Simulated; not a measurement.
Harmonic frequencies (cm⁻¹) at PBE0-D4/def2-TZVP from the program: 31, 89, 99, 116, 198, 207, 330, 376, 454, 494, 537, 635, 781, 833, 969, 1017, 1045, 1079, 1135, 1307, 1312, 1424, 1447, 1465, 1665, 1749, 1761, 3000, 3071, 3099, 3118, 3125, 3210.

Each molecule was computed in one conformer, which needn't be the lowest.

Problem. Which molecule is it?
A. `[SiH3]C[CH]1[AlH][S]1`
B. `C=C[B](C)[InH2]`
C. `BBO[SiH](C)F`
D. `[NH2][Al]([OH])[CH2][SiH3]`

Solution. B.

Wall-clock times of runs on species here: PBE0-D4/def2-TZVP vibrational analysis (4 runs), 91 s to 3.7 min each. They ran on 4 threads of various AMD EPYC, Arm Neoverse and Intel Xeon processors. Shared hosts; development build.
